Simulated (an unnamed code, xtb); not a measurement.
## CH7MoN3: which of two structures lies lower

Structure a is a singlet given by its coordinates and structure b is a singlet given by its coordinates. Both are isolated molecules in the gas phase, relaxed with PBE0-D4/def2-SVP.

a (Å):

```json
{"atom": "C", "x (Å)": "0.5457", "y (Å)": "-0.4132", "z (Å)": "1.6435"}
{"atom": "Mo", "x (Å)": "0.1745", "y (Å)": "0.1371", "z (Å)": "-0.1103"}
{"atom": "N", "x (Å)": "-1.6443", "y (Å)": "0.8254", "z (Å)": "0.0258"}
{"atom": "N", "x (Å)": "1.3627", "y (Å)": "1.3163", "z (Å)": "-0.4861"}
{"atom": "N", "x (Å)": "0.2236", "y (Å)": "-1.3493", "z (Å)": "-1.3689"}
{"atom": "H", "x (Å)": "-2.1530", "y (Å)": "1.0232", "z (Å)": "0.8804"}
{"atom": "H", "x (Å)": "-0.0568", "y (Å)": "-1.3023", "z (Å)": "1.9103"}
{"atom": "H", "x (Å)": "-2.1128", "y (Å)": "1.2562", "z (Å)": "-0.7683"}
{"atom": "H", "x (Å)": "1.2982", "y (Å)": "-0.1228", "z (Å)": "2.3842"}
{"atom": "H", "x (Å)": "1.7697", "y (Å)": "2.2231", "z (Å)": "-0.6973"}
{"atom": "H", "x (Å)": "-0.1526", "y (Å)": "-2.2767", "z (Å)": "-1.1901"}
{"atom": "H", "x (Å)": "0.8221", "y (Å)": "-1.3722", "z (Å)": "-2.1893"}
```

Close contacts (Å): C1–Mo2 1.88, Mo2–N3 1.95, Mo2–N4 1.72, Mo2–N5 1.95, C1–H7 1.11, C1–H9 1.10, Mo2–H6 2.68, Mo2–H7 2.49, Mo2–H8 2.63, Mo2–H11 2.66, Mo2–H12 2.65, N3–H6 1.01, N3–H8 1.02, N4–H10 1.02, N5–H11 1.02, N5–H12 1.02.

b (Å):

```xyz
12

C    -1.5240    0.6924    0.3507
Mo    0.3803   -0.1301   -0.0814
N     0.9702   -0.6956    1.4417
N     1.2803    1.1795   -0.7618
N     0.1890   -1.5848   -1.3461
H    -2.1686   -0.0894    0.7830
H    -1.4467    1.5229    1.0682
H    -1.9768    1.0702   -0.5798
H     1.6065   -0.7317    2.2345
H     2.0353    1.8594   -0.8105
H     0.1994   -2.5654   -1.0786
H     0.3771   -1.4916   -2.3408
```

Close contacts (Å): C1–Mo2 2.12, Mo2–N3 1.73, Mo2–N4 1.73, Mo2–N5 1.94, C1–H6 1.10, C1–H7 1.10, C1–H8 1.10, Mo2–H11 2.64, Mo2–H12 2.64, N3–H9 1.02, N4–H10 1.02, N5–H11 1.02, N5–H12 1.02.

Runs give these differences E(b) − E(a): GFN2-xTB −21.6 kcal/mol; HF/STO-3G −35.4 kcal/mol (at GFN2-xTB geometries); r2SCAN-D4/def2-SVP −17.3 kcal/mol (at GFN2-xTB geometries).

Problem. Estimate E(b) − E(a) at the level CCSD(T)/def2-SVP.

Solution. Calculated at CCSD(T)/def2-SVP: E(b) − E(a) = −17.1 kcal/mol, so structure b lies lower.

How the difference moves with the method:

```csv
level,geometry,E(b) − E(a) (kcal/mol),departure from the last row (kcal/mol),"job, with rough time for the two"
GFN2-xTB,GFN2-xTB,−21.6,−4.4,optimisation
HF/STO-3G,GFN2-xTB,−35.4,−18.3,"single point, 1.2 s"
r2SCAN-D4/def2-SVP,GFN2-xTB,−17.3,−0.1,"single point, 6.1 s"
PBE0-D4/def2-SVP,PBE0-D4/def2-SVP,−15.6,+1.6,"optimisation, 1.8 min"
HF/def2-SVP,PBE0-D4/def2-SVP,−13.2,+4.0,part of the CCSD(T) run
MP2/def2-SVP,PBE0-D4/def2-SVP,−21.2,−4.1,part of the CCSD(T) run
CCSD(T)/def2-SVP,PBE0-D4/def2-SVP,−17.1,,"single point, 80 s"
```

The levels shown agree on the order. The largest departure from CCSD(T)/def2-SVP is that of HF/STO-3G, 18.3 kcal/mol.

With thermal terms from frequencies at re-optimised GFN2-xTB minima (ideal gas, soft modes damped towards free rotors, one conformer each, 298.15 K, 1 atm): the zero-point term adds +1.4 kcal/mol; ΔH is −16.0 and ΔG −15.7 kcal/mol.

The T1 diagnostic of structures a and b is large, so the coupled-cluster value is less sure. The correlated steps freeze 4 core orbitals. Atoms past krypton carry core potentials in the def2 sets, other sets are all-electron and non-relativistic, and no spin–orbit term is included. Codes used: unnamed code, xtb 6.7.1; the last row on 2 threads of Arm Neoverse V1 on a shared host.
